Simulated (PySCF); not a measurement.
The PySCF input:
```python
from pyscf import gto, scf, solvent

mol = gto.Mole()
mol.atom = '''
    Se   -0.081589   -0.186037    0.857947
    S     1.365315    0.636105   -0.559277
    C     1.796099   -0.826120   -1.562918
    H     2.180421   -1.611497   -0.919812
    H     2.566569   -0.495065   -2.250957
    H     0.925049   -1.168791   -2.112998
    Si   -2.026334    0.246250   -0.290857
    H    -1.948839   -0.422239   -1.588801
    H    -2.151776    1.688427   -0.463427
    H    -3.050361   -0.334051    0.563738
'''
mol.basis = '6-31g'
mol.charge = 0
mol.spin = 0
mol.verbose = 4
mol.build()

mf = scf.RHF(mol)
mf = mf.PCM()
mf.with_solvent.method = 'IEF-PCM'
mf.with_solvent.eps = 4.7113
mf.with_solvent.r_probe = 0.5
mf.kernel()
```

Predict the Mulliken (on the basis functions themselves) charges in atom order from HF/6-31G, IEF-PCM(chloroform) (PySCF).

Se1 -0.14, S2 -0.07, C3 -0.70, H4 0.22, H5 0.22, H6 0.21, Si7 0.74, H8 -0.16, H9 -0.15, H10 -0.16

Predict the number of basis functions from HF/6-31G, IEF-PCM(chloroform).

74

What dipole moment does HF/6-31G, IEF-PCM(chloroform) give?

3.20 D
